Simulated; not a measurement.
Born–Oppenheimer molecular dynamics of F$_{2}$H$_{4}$SSi (8 atoms, charge 0, multiplicity 1). It starts at the highest image of a converged band. Of that band: Neighbouring images differ by up to 1.7 eV, so the band resolves the path poorly. A vibrational analysis at the climbing image gives one clearly imaginary mode, 1101i cm⁻¹: a first-order saddle point.

These are results of an electronic-structure code, RKS BLYP/cc-pVDZ, not measurements.

- ensemble: NVE (velocity Verlet)
- time step: 0.5 fs
- steps asked: 200
- starting velocities drawn for: 300 K
- seed: 10095

Frames 1 fs apart, positions in Å, forces in eV/Å.

Velocities at 60 fs (Å/ps):

```
Si -2.91 0.68 -12.34
H -28.88 -12.91 -20.09
F -10.01 10.25 -11.66
F -2.04 -5.75 3.27
H 28.55 14.62 -5.07
H 66.26 42.95 -9.48
S 7.34 -3.51 15.44
H 8.60 -36.64 45.69
```

```xyz
8
Properties=species:S:1:pos:R:3:forces:R:3 time_fs=60 energy_less_start_eV=-1.533 T=2276
Si -0.719 0.555 -0.814 -0.41 -0.66 1.52
H 0.001 -0.760 -0.504 -0.35 0.36 -0.62
F -1.123 0.819 -2.378 0.34 0.04 -0.55
F 0.354 1.675 -0.230 -0.35 0.20 -0.39
H -2.085 0.619 -0.112 0.66 0.15 -0.12
H 2.466 -0.509 2.921 -1.17 -0.18 -0.94
S 1.304 -0.554 2.062 1.32 -0.43 0.68
H 1.714 -1.707 1.388 -0.05 0.51 0.42
8
Properties=species:S:1:pos:R:3:forces:R:3 time_fs=61 energy_less_start_eV=-1.504 T=2239
Si -0.722 0.556 -0.826 -0.16 -0.57 1.34
H -0.030 -0.771 -0.527 -0.25 0.33 -0.61
F -1.133 0.829 -2.390 0.38 0.03 -0.46
F 0.352 1.670 -0.227 -0.33 0.14 -0.45
H -2.053 0.634 -0.118 0.28 0.15 0.03
H 2.526 -0.467 2.907 -1.54 -0.23 -1.11
S 1.312 -0.558 2.078 1.75 -0.55 0.78
H 1.722 -1.741 1.436 -0.12 0.70 0.48
8
Properties=species:S:1:pos:R:3:forces:R:3 time_fs=62 energy_less_start_eV=-1.492 T=2224
Si -0.725 0.556 -0.838 0.11 -0.43 1.07
H -0.062 -0.779 -0.556 -0.13 0.24 -0.57
F -1.143 0.839 -2.402 0.41 0.03 -0.35
F 0.349 1.664 -0.224 -0.31 0.08 -0.50
H -2.019 0.651 -0.123 -0.17 0.17 0.22
H 2.572 -0.427 2.882 -1.72 -0.28 -1.13
S 1.320 -0.562 2.094 1.95 -0.57 0.80
H 1.729 -1.768 1.488 -0.15 0.76 0.47
8
Properties=species:S:1:pos:R:3:forces:R:3 time_fs=63 energy_less_start_eV=-1.507 T=2243
Si -0.728 0.556 -0.849 0.37 -0.24 0.76
H -0.097 -0.785 -0.590 0.00 0.10 -0.52
F -1.152 0.850 -2.414 0.44 0.02 -0.22
F 0.347 1.658 -0.222 -0.27 0.02 -0.56
H -1.987 0.669 -0.126 -0.61 0.18 0.42
H 2.601 -0.390 2.847 -1.70 -0.31 -1.03
S 1.328 -0.566 2.110 1.92 -0.48 0.75
H 1.735 -1.788 1.545 -0.14 0.71 0.40
8
Properties=species:S:1:pos:R:3:forces:R:3 time_fs=64 energy_less_start_eV=-1.548 T=2297
Si -0.731 0.557 -0.860 0.50 -0.02 0.47
H -0.131 -0.790 -0.630 0.14 -0.06 -0.47
F -1.161 0.860 -2.426 0.47 0.01 -0.08
F 0.344 1.653 -0.219 -0.22 -0.04 -0.61
H -1.960 0.689 -0.125 -0.95 0.19 0.58
H 2.614 -0.356 2.802 -1.49 -0.31 -0.83
S 1.338 -0.570 2.126 1.65 -0.31 0.65
H 1.739 -1.802 1.605 -0.10 0.54 0.29
8
Properties=species:S:1:pos:R:3:forces:R:3 time_fs=65 energy_less_start_eV=-1.604 T=2368
Si -0.733 0.557 -0.871 0.45 0.20 0.28
H -0.164 -0.795 -0.673 0.25 -0.22 -0.40
F -1.171 0.870 -2.439 0.49 0.00 0.06
F 0.342 1.647 -0.217 -0.17 -0.09 -0.66
H -1.943 0.711 -0.119 -1.08 0.18 0.62
H 2.613 -0.325 2.748 -1.02 -0.25 -0.53
S 1.347 -0.574 2.142 1.09 -0.10 0.47
H 1.743 -1.810 1.669 -0.02 0.26 0.16
8
Properties=species:S:1:pos:R:3:forces:R:3 time_fs=66 energy_less_start_eV=-1.647 T=2423
Si -0.736 0.557 -0.881 0.20 0.40 0.23
H -0.194 -0.802 -0.721 0.33 -0.32 -0.34
F -1.179 0.880 -2.451 0.52 0.00 0.20
F 0.339 1.642 -0.215 -0.11 -0.14 -0.70
H -1.935 0.735 -0.106 -0.98 0.13 0.52
H 2.602 -0.296 2.690 -0.28 -0.10 -0.16
S 1.357 -0.578 2.159 0.24 0.09 0.22
H 1.746 -1.816 1.734 0.08 -0.07 0.03
8
Properties=species:S:1:pos:R:3:forces:R:3 time_fs=67 energy_less_start_eV=-1.652 T=2430
Si -0.738 0.557 -0.892 -0.20 0.55 0.29
H -0.221 -0.813 -0.772 0.37 -0.34 -0.28
F -1.188 0.891 -2.463 0.54 0.01 0.35
F 0.336 1.636 -0.214 -0.04 -0.18 -0.74
H -1.937 0.760 -0.089 -0.70 0.04 0.30
H 2.589 -0.268 2.631 0.66 0.14 0.20
S 1.367 -0.582 2.176 -0.80 0.17 -0.06
H 1.750 -1.823 1.799 0.17 -0.39 -0.07
8
Properties=species:S:1:pos:R:3:forces:R:3 time_fs=68 energy_less_start_eV=-1.622 T=2392
Si -0.741 0.558 -0.903 -0.64 0.62 0.42
H -0.245 -0.827 -0.825 0.37 -0.26 -0.21
F -1.196 0.901 -2.475 0.56 0.01 0.48
F 0.333 1.630 -0.213 0.01 -0.22 -0.77
H -1.946 0.785 -0.069 -0.32 -0.08 0.01
H 2.582 -0.238 2.573 1.50 0.40 0.43
S 1.377 -0.586 2.192 -1.73 0.12 -0.26
H 1.756 -1.833 1.863 0.24 -0.59 -0.11
8
Properties=species:S:1:pos:R:3:forces:R:3 time_fs=69 energy_less_start_eV=-1.598 T=2361
Si -0.744 0.559 -0.913 -1.03 0.61 0.54
H -0.265 -0.843 -0.881 0.33 -0.09 -0.14
F -1.204 0.911 -2.487 0.58 0.03 0.61
F 0.330 1.624 -0.212 0.07 -0.26 -0.79
H -1.957 0.810 -0.049 0.04 -0.21 -0.27
H 2.589 -0.205 2.519 1.83 0.52 0.41
S 1.387 -0.590 2.209 -2.10 0.00 -0.28
H 1.764 -1.848 1.927 0.27 -0.59 -0.08
8
Properties=species:S:1:pos:R:3:forces:R:3 time_fs=70 energy_less_start_eV=-1.602 T=2366
Si -0.747 0.560 -0.923 -1.32 0.52 0.61
H -0.282 -0.860 -0.938 0.27 0.12 -0.05
F -1.212 0.922 -2.499 0.59 0.04 0.73
F 0.327 1.618 -0.212 0.12 -0.29 -0.81
H -1.968 0.833 -0.032 0.33 -0.33 -0.51
H 2.613 -0.167 2.469 1.44 0.39 0.22
S 1.395 -0.594 2.225 -1.70 -0.07 -0.16
H 1.774 -1.869 1.990 0.26 -0.38 -0.02
8
Properties=species:S:1:pos:R:3:forces:R:3 time_fs=71 energy_less_start_eV=-1.605 T=2369
Si -0.750 0.561 -0.933 -1.50 0.39 0.60
H -0.297 -0.875 -0.995 0.21 0.34 0.04
F -1.219 0.932 -2.510 0.60 0.06 0.83
F 0.325 1.612 -0.212 0.16 -0.31 -0.82
H -1.976 0.852 -0.019 0.53 -0.43 -0.69
H 2.651 -0.126 2.421 0.57 0.04 0.01
S 1.404 -0.599 2.242 -0.79 -0.06 -0.02
H 1.787 -1.894 2.052 0.21 -0.04 0.04
```

Of the whole run (100 fs, mean temperature of the second half 2293 K): The conserved energy stayed within 0.17 meV per atom of its start (net change -0.00075 meV per atom), so the integration is sound. The kinetic energy rose, since the run started high on the potential surface and went downhill. It ends in pieces (F2H2Si + H2S), so much of that is their flight and rotation, not heat. A run of 0.1 ps of so small a system gives no equilibrium averages. The orbitals stay closed-shell, which can raise the energy where a bond breaks towards radicals; this wasn't checked here.

Time of the run: 2.2 min on 2 threads of AMD EPYC 9R14 (Zen 4), with other jobs on the host, peak memory 0.14 GiB.
